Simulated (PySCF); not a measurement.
Gas-phase reaction: Si(OH)₃OCH₃ + 4 CH₂ = (CH₃)₃SiH + 2 H + 2 COOH

Method: PySCF energies plus ideal-gas RRHO corrections (1 bar). † marks an energy on the PBE0/def2-TZVP geometry and frequencies; other levels use their own. 6-31G* has spherical d functions here. Open shells (unrestricted): CH₂ (multiplicity 3), H (multiplicity 2), COOH (multiplicity 2); the rest are closed-shell singlets. No R ln 2 is added for the mirror-image form of Si(OH)₃OCH₃. Si(OH)₃OCH₃: computed as isolated molecules; such fragments, hydroxides, amides, oligomers or adducts are transient or little studied in the gas. The harmonic model lacks anharmonicity and excited electronic states, which grow with temperature; levels with a mode under 35 cm⁻¹ are left out. Internal rotation in Si(OH)₃OCH₃, (CH₃)₃SiH, COOH is treated as a harmonic vibration of one conformer, which makes the entropy rough.

ΔH° and ΔS° at 298 K: HF/6-31G* -42 kJ, -96 J/K; M06-2X/def2-TZVP† -290 kJ, -96 J/K; PBE0/def2-SVP† -476 kJ, -96 J/K; PBE0/def2-TZVP -385 kJ, -96 J/K.

Question: With the heat capacities included, give log10 K (1 bar) at 800, 1000, 1800, 2000, 2500 K from HF/6-31G*, M06-2X/def2-TZVP†, PBE0/def2-SVP†, PBE0/def2-TZVP.

Answer: 
| T (K) | HF/6-31G* | M06-2X/def2-TZVP† | PBE0/def2-SVP† | PBE0/def2-TZVP |
|---|---|---|---|---|
| 800 | -2.5 | 13.8 | 25.9 | 19.9 |
| 1000 | -3.1 | 10.0 | 19.7 | 14.9 |
| 1800 | -3.8 | 3.5 | 8.9 | 6.3 |
| 2000 | -3.9 | 2.8 | 7.6 | 5.2 |
| 2500 | -3.9 | 1.5 | 5.3 | 3.4 |
